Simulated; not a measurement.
C3H3LiN (charge +1), singlet: a pair in one relaxed arrangement.

in.yaml

```yaml
crystal:
  periodic: [false, false, false]
  atoms:
    - {symbol: Li, position_ang: [-0.149138, -0.132246, -3.810099]}
    - {symbol: C, position_ang: [0.493499, -0.270601, 1.430733]}
    - {symbol: C, position_ang: [-0.371767, 0.311129, 0.601340]}
    - {symbol: C, position_ang: [-0.273304, 0.148973, -0.800288]}
    - {symbol: N, position_ang: [-0.214476, 0.032824, -1.943885]}
    - {symbol: H, position_ang: [1.306856, -0.890959, 1.074099]}
    - {symbol: H, position_ang: [0.398540, -0.132783, 2.500675]}
    - {symbol: H, position_ang: [-1.190210, 0.933560, 0.947424]}
basis:
  gaussian: {orbitals: "def2-TZVPPD.json"}
total_charge: 1
correlation: {method: ccsd_t}
```

The basis file named in the input lies beside it (Basis Set Exchange, JSON).

Run by:

```bash
dft run in.yaml --threads 4 --pin off --events-out ev --progress --plain --max-ram 9574MiB
```

What the program printed:

```
Functional definition: HF
  name "HF"
  cite "Fock, Z. Phys. 61, 126 (1930) doi:10.1007/BF01340294"
  parent pbe
  exchange = exact_x
  correlation = 0
1366 factors; integrals over basis functions are off by at most 1.2e-3 eV
mean field evaluation 1: about -4815.6811 eV, gradient 4.5e1 eV
mean field evaluation 2: about -4815.6850 eV, gradient 4.5e1 eV
mean field evaluation 4: about -4820.1924 eV, gradient 6.3e0 eV
mean field evaluation 8: about -4820.2907 eV, gradient 2.6e-1 eV
mean field evaluation 16: about -4820.2759 eV, gradient 2.1e0 eV
mean field -4820.29115697 eV, -177.1424327081 hartree, gradient 1.3e-6 eV, S^2 0.000000; 0 other end points of the search recorded, 0 dependent functions left out; unrestricted orbitals would lower it
4 core orbitals not correlated: weight in the atoms' cores, before any rotation towards them, 1.000 or more for the frozen orbitals, at most 0.000 for the correlated occupied ones
reference -4820.29115697 eV, -177.1424327081 hartree; 11, 11 occupied and 206, 206 virtual orbitals, 1366 factors
second order -18.50095016 eV of doubles, -0.00000000 eV of singles
cycle   1  -18.44096122 eV  change    6.0e-2 eV  update   1.1e-1
cycle   2  -18.97520065 eV  change   -5.3e-1 eV  update   3.5e-2
cycle   3  -19.11025474 eV  change   -1.4e-1 eV  update   1.8e-2
cycle   4  -19.10237564 eV  change    7.9e-3 eV  update   5.3e-3
cycle   5  -19.10329944 eV  change   -9.2e-4 eV  update   2.6e-3
cycle   6  -19.10419553 eV  change   -9.0e-4 eV  update   6.9e-4
cycle   7  -19.10398674 eV  change    2.1e-4 eV  update   3.6e-4
cycle   8  -19.10386388 eV  change    1.2e-4 eV  update   9.8e-5
cycle   9  -19.10386185 eV  change    2.0e-6 eV  update   4.0e-5
cycle  10  -19.10383749 eV  change    2.4e-5 eV  update   1.1e-5
perturbative correction -0.92530759 eV, -0.0340044266 hartree
Total energy: -4840.32030205 eV, -177.8784902136 hartree
```

The lines “mean field evaluation” count trial sets of orbitals through the whole run, from several starts and some on an approximate energy, so they need not fall steadily or lie above the final value.

Hardware: 4 CPU threads of an Arm Neoverse V2, shared host. Wall time 45 s; peak host memory 3.7 GiB.
